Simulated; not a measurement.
Xe III, 52 electrons, occupied as [Kr] 4d10 5s1.75 5p4 4f0.25 (fractional occupations, a model configuration). All-electron calculation, scalar-relativistic Kohn-Sham, r2SCAN, spin-polarised, spherical densities, finite nucleus; open shells are filled with parallel spins first (spin-orbit coupling, left out, can overturn this in heavy ions); meta-GGA in the generalised Kohn-Sham scheme; Fermi nuclear charge, rms radius 4.7859 fm. Program: a radial shooting solver on a logarithmic mesh with Libxc functionals.

Normalised radial functions P(r) = r R(r), r in bohr:

r	5s up	5s down	4f up
0.002309	0.0527	0.0532	0.0000
0.003644	0.0740	0.0747	0.0000
0.005749	0.0987	0.0996	0.0000
0.009071	0.1204	0.1216	0.0000
0.01431	0.1240	0.1253	0.0000
0.02258	0.0839	0.0847	0.0001
0.03562	-0.0217	-0.0220	0.0004
0.05621	-0.1612	-0.1628	0.0018
0.08868	-0.1883	-0.1902	0.0078
0.1388	0.0424	0.0429	0.0279
0.219	0.3004	0.3033	0.0832
0.3455	0.0109	0.0104	0.1925
0.5451	-0.4545	-0.4585	0.3367
0.8601	0.0180	0.0226	0.4415
1.357	0.8049	0.8054	0.4768
2.141	0.7014	0.6963	0.4786
3.378	0.1904	0.1973	0.4094
5.33	0.0119	0.0139	0.2927
8.409	0.0001	0.0001	0.1192
13.27	0.0000	0.0000	0.0156

5s up: eigenvalue -41.753 eV, 4 radial nodes at r = 0.0330, 0.131, 0.348, 0.852 bohr, <r> = 1.79 bohr, 90 % of the charge inside 2.58 bohr. 5s down: eigenvalue -38.975 eV, 4 radial nodes at r = 0.0330, 0.131, 0.348, 0.850 bohr, <r> = 1.79 bohr, 90 % of the charge inside 2.59 bohr. 4f up: eigenvalue -6.006 eV, 0 radial nodes, <r> = 3.22 bohr, 90 % of the charge inside 6.00 bohr.

Time and hardware: the calculation behind this took 0.22 s of wall time on one thread (processor not recorded).
